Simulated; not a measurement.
The gradient vanishes at this geometry of GaHF.

```xyz
3

Ga     0.0000     0.0000    -0.0330
H      0.0000     0.0000     1.8595
F      0.0000     0.0000    -1.8264
```
Charge 0, spin multiplicity 2.

Minimum or saddle, according to frozen-core CCSD(T)/def2-TZVP, unrestricted as run?

Saddle of order 2, 647i, 647i cm⁻¹. Modes (cm⁻¹): 647i, 647i, 591, 700. The lowest imaginary mode moves mainly H2. Stepping along it and relaxing lowers the energy by 24.9 kcal/mol: it rearranges (formed Ga1–H2), and the centre is bent, 114°, SMILES [F][GaH] (that point against this one: Ga–H 1.60 against 1.89 Å; sorted bond angles differing by up to 66°, perhaps another electronic state), and the point group is then Cs (minimum). At the final point <S²> of the reference = 0.76.
